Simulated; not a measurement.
Values are calculated unless marked as measured or tabulated.
Species: neutral dubnium. Configuration: [Rn] 5f13.5 6d3 7s1 7p1.5 (fractional occupations, a model configuration). Level of theory: scalar-relativistic Kohn-Sham, BLYP, spin-unpolarised, spherical densities, point nucleus (a radial shooting solver on a logarithmic mesh with Libxc functionals).

Normalised radial functions P(r) = r R(r), r in bohr:

r               7p
0.0005641   0.0004
0.000662    0.0006
0.0007831   0.0007
0.000919    0.0009
0.001087    0.0012
0.001286    0.0015
0.001509    0.0020
0.001785    0.0025
0.002112    0.0033
0.002478    0.0042
0.002932    0.0054
0.00344     0.0068
0.00407     0.0087
0.004814    0.0110
0.005649    0.0137
0.006683    0.0172
0.007905    0.0212
0.009277    0.0257
0.01097     0.0310
0.01288     0.0364
0.01523     0.0420
0.01802     0.0469
0.02115     0.0501
0.02502     0.0508
0.02936     0.0476
0.03473     0.0390
0.04108     0.0241
0.04821     0.0042
0.05703    -0.0208
0.06746    -0.0457
0.07917    -0.0635
0.09365    -0.0687
0.1099     -0.0554
0.13       -0.0212
0.1538      0.0267
0.1805      0.0705
0.2135      0.0946
0.2525      0.0800
0.2963      0.0281
0.3506     -0.0489
0.4114     -0.1129
0.4866     -0.1356
0.5757     -0.0941
0.6756     -0.0041
0.7991      0.1088
0.9378      0.1936
1.109       0.2248
1.312       0.1825
1.54        0.0810
1.822      -0.0669
2.155      -0.2263
2.529      -0.3613
2.992      -0.4633
3.511      -0.5106
4.153      -0.5061
4.912      -0.4543
5.765      -0.3750
6.819      -0.2784
8.067      -0.1858
9.467      -0.1135
11.2       -0.0596
13.14      -0.0282
15.55      -0.0109

7p: eigenvalue -2.297 eV, 5 radial nodes at r = 0.0497, 0.140, 0.316, 0.680, 1.69 bohr, <r> = 4.64 bohr, 90 % of the charge inside 7.02 bohr.

The calculation behind this took 0.3 s of wall time on one thread (processor not recorded).
